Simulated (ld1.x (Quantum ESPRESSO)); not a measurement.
Pseudopotential generation for mendelevium: RRKJ, PBEsol, scalar-relativistic.

* Element: mendelevium (Md)
* Generator: ld1.x (Quantum ESPRESSO) 7.5
* Type: norm-conserving RRKJ (Kleinman–Bylander form)
* Functional: PBEsol
* Relativity: scalar-relativistic
* Frozen core: [Xe] 4f14 5d10
* Valence charge: 23
* Reference configuration: 5f13 6s2 6p6 6d0 7s2 7p0
* Partial waves: 6s (bound): rc 1.40 bohr; 6p (bound): rc 2.55 bohr; 5f (bound): rc 1.45 bohr; 6d (bound, empty): rc 3.60 bohr
* Local potential: the d channel
* Core correction: Bessel-smoothed model core inside 0.75 bohr
* rho0: 0.01

Occupied shells without a wave of their own: 7s. They enter only through the test configuration that unscreens the potential, and ld1.x also counts them in the model core charge.

All-electron outer shells of the reference configuration (PBEsol, scalar-relativistic, ld1.x):

```tsv
shell	level (eV)	outermost node (bohr)	outermost maximum (bohr)
5p	-292.08	0.35	0.60
5d	-141.44	0.37	0.67
6s	-62.11	0.65	1.12
6p	-25.33	0.75	1.38
5f	-5.41	0.36	0.81
7s	-4.12	1.47	3.15
7p	-0.77	1.97	4.94
6d	-0.38	0.89	2.45
```

Q: Is a potential produced?

A: No. ld1.x (Quantum ESPRESSO) 7.5 stopped with "run_pseudo: Errors in PS-KS equation": the pseudo-atom solver did not find the valence states with the expected number of nodes, which is the usual sign of a ghost state. Before that it printed "Warning: n=4, l=3 expected 0 nodes, found 1".

The run behind this lasted 0.96 s of wall time on one thread (processor not recorded).
